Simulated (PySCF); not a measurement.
Dipole moment and polarisability of `N#C[C@@H]1C[SiH2][SiH2][C@@H]1F`

Compound: C₄H₈FNSi₂.
Cartesian coordinates in Å at the PBE0-D3(BJ)/def2-SVP level; atoms count from 1:
```
atom  x, y, z in Å
N1     2.504   -2.588    0.214
C2     1.695   -1.765    0.305
C3     0.668   -0.730    0.419
C4    -0.640   -1.143   -0.287
Si5   -1.904    0.283   -0.145
Si6   -0.245    1.916    0.123
C7     1.172    0.621   -0.112
F8     1.407    0.491   -1.470
H9     0.478   -0.596    1.501
H10   -0.422   -1.307   -1.354
H11   -1.024   -2.090    0.120
H12   -2.770    0.128    1.064
H13   -2.761    0.396   -1.360
H14   -0.124    3.002   -0.890
H15   -0.175    2.484    1.504
H16    2.122    0.896    0.376
```

Level: wB97X-D/def2-SVPD (PySCF), static field, nuclei fixed, core orbitals frozen in the response. The polarisability tensor in these axes (au):

```
x   113.72 -10.32   1.73
y   -10.32 114.53   1.08
z     1.73   1.08  85.27
```

Task: What are the eigenvalues, a third of the trace, and Δα (Δα² = ½Σ(αi − αj)² over the three pairs)?

Result: Principal values 85.06, 104.01 and 124.46 au; mean 104.51 au = 15.49 Å³ = 17.23 × 10⁻⁴⁰ C²·m²/J; Δα = 34.13 au (33 % of the mean).

Task: What is the dipole moment, and where does it point?

Result: (-3.33, 2.77, 1.46) D, 4.57 D in size, pointing from the negative to the positive side. Measured along this direction, the outermost atoms are N1 at the negative end and H12 at the positive end.

Task: What are the principal values of the traceless quadrupole moment, Θ = ½Σq(3rr − r²1), about the centre of nuclear charge?

Result: -18.44, 5.19, 13.26 D·Å. The values depend on the origin, since the dipole doesn't vanish. The electronic extent ⟨r²⟩ about the same centre is 1405 bohr², a root-mean-square distance of 2.28 Å for the 76 electrons.

Task: What would n − 1 = 2πNα be for an ideal gas of these molecules at 298.15 K and 1 atm, electronic part alone?

Result: N = p/kT = 2.4615 × 10¹⁹ cm⁻³, so n − 1 = 2π × N × 15.49 × 10⁻²⁴ cm³ = 2395 × 10⁻⁶ at long wavelengths, for an ideal gas.

Task: Estimate the molar refractivity from the static electronic polarisability.

Result: Lorentz–Lorenz: R = (4π/3)N_A α = 2.5225 cm³/(mol·Å³) × 15.49 Å³ = 39.1 cm³/mol, in the limit of long wavelengths.

Isolated species at its PBE0-D3(BJ)/def2-SVP geometry (one conformer only).

Run time: the TDDFT wB97X-D/def2-SVPD run behind this (16 atoms in its input) took 58 s of wall time on one thread of Intel Xeon Platinum 8488C, with a peak memory of 1.1 GiB. The host was shared with other jobs.
